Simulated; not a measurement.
Values are calculated unless marked as measured or tabulated.
Species: Ni3+. Configuration: [Ne] 3s2 3p5.5 3d7.5 (fractional occupations, a model configuration). Level of theory: non-relativistic Kohn-Sham, BLYP, spin-polarised, spherical densities, point nucleus; open shells are filled with parallel spins first (a radial shooting solver on a logarithmic mesh with Libxc functionals).

Radial electron density D(r) = 4 pi r^2 rho(r):

```
   r/bohr * D(r) (the largest magnitude, 38.1, reaches the edge; | marks zero)
 0.001787 |*
 0.002272 |*
 0.002888 | *
 0.003672 |  *
 0.004668 |    *
 0.005934 |      *
 0.007543 |         *
 0.009589 |              *
  0.01219 |                   *
   0.0155 |                          *
   0.0197 |                                  *
  0.02504 |                                         *
  0.03184 |                                              *
  0.04047 |                                                *
  0.05145 |                                             *
  0.06541 |                                        *
  0.08249 |                                     *
   0.1049 |                                         *
   0.1333 |                                                 *
   0.1695 |                                                      *
   0.2154 |                                                 *
   0.2739 |                                    *
   0.3482 |                        *
   0.4426 |                       *
   0.5626 |                           *
   0.7153 |                           *
   0.9093 |                   *
    1.156 |         *
    1.469 |   *
    1.868 |*
    2.375 *
    3.019 *
```

D(r) has 3 maxima, at r = 0.0386, 0.174, 0.624 bohr, and minima at 0.0831, 0.402 bohr, inside which lie 2.12, 10.86 electrons.

The calculation behind this took 0.13 s on one thread (processor not recorded).
